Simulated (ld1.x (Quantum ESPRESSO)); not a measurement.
Building the TM semilocal potential for neptunium (PBE, scalar-relativistic).

ld1.x (Quantum ESPRESSO) 7.5 input, shortened:

```
&input
   title='Np', zed=93., rel=1, dft='PBE', iswitch=3,
   config='[Rn] 5f4 6d2 7s1 7p0'
 /
 &inputp
   pseudotype=1, tm=.true., lloc=3,
   nlcc=.true., new_core_ps=.true., rcore=0.80
 /
4
6S  1  0   2.00   0.00  2.00  2.00  0.0
6P  2  1   6.00   0.00  1.95  1.95  0.0
6D  3  2   2.00   0.00  2.55  2.55  0.0
5F  4  3   4.00   0.00  1.00  1.00  0.0
 &test
   configts(1)='5f4 6s2 6p6 6d2 7s1 7p0'
 /
```

Occupied shells without a wave of their own: 7s. They enter only through the test configuration that unscreens the potential, and ld1.x also counts them in the model core charge.

Estimate the cutoffs (Ry, on a coarse ladder) from which the occupation-weighted sum of valence levels, in a spherical-Bessel basis at the reference potential, stays within 10 and 1 mRy of its value at 400 Ry.

180 Ry and 230 Ry.

Which valence shell sets the plane-wave cutoff?

5f: its level needs 200 Ry to come within 1 mRy, against 45 Ry for 6s.

Its largest configuration-test error is -1587 meV (5f4 6s2 6p6 6d0 7s0 7p0), which is poor. 1 of 7 tests not solved or not reliable. Not counted: 5f5 6s2 6p6 6d0 7s1 7p0 (solver errors, printed error -12.3 eV).

ld1.x takes every shell without a wave as core, so the model core holds the 7s electrons as well and exchange and correlation see them twice. This cancels in the reference configuration, but the file is broken for other ones, and its errors say nothing about a proper core correction.

Timing: the run behind this took 3 s (wall time) on one thread (processor not recorded).
